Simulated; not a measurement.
`P[SiH2]CCl` + `C[Si](C)(Cl)Cl` → `C[Si](C)(P)Cl` + `ClC[SiH2]Cl`  (redistribution)

Gas-phase electronic energies from the program, PBE0-D4/def2-TZVP geometries. CCSD(T)/CBS adds triple-zeta CCSD(T) − MP2 to the extrapolated MP2 energy (def2 sets, frozen cores). DFT in def2-TZVPP. Each species was taken in one conformer, which may not be the lowest.

```csv
species,PBE0 energy (Eh)
`P[SiH2]CCl`,-1132.35907
`C[Si](C)(Cl)Cl`,-1289.40453
`C[Si](C)(P)Cl`,-1171.72415
`ClC[SiH2]Cl`,-1250.03606
```

Q: Work out ΔE.

A: ΔE = (-1171.72415) + (-1250.03606) − (-1132.35907) − (-1289.40453) = 0.00339 Eh = +8.9 kJ/mol. CCSD(T)/CBS gives +7.9 kJ/mol.

Largest T1 diagnostic among the species: 0.012.

At CCSD(T), def2-SVP lies +4.2 kJ/mol from the extrapolated value and def2-TZVPP +0.3 kJ/mol. Leaving LDA and LC-ωPBE aside and taking each functional with its dispersion term where it has one, the values, not all of them listed here, spread over 4.6 kJ/mol, from B2PLYP to B97M-V. LDA lies +3.3 kJ/mol from PBE without D4.

Wall-clock times of runs on species here (8 to 13 atoms): LC-wPBE/def2-TZVPP single point (4 runs), 2.7 to 6.5 s each; PBE0-D4/def2-TZVP vibrational analysis (4 runs), 2.2 to 4 min each. They ran on 2 to 4 threads of various Arm Neoverse and Intel Xeon processors. The hosts were shared, and the program was a development build.
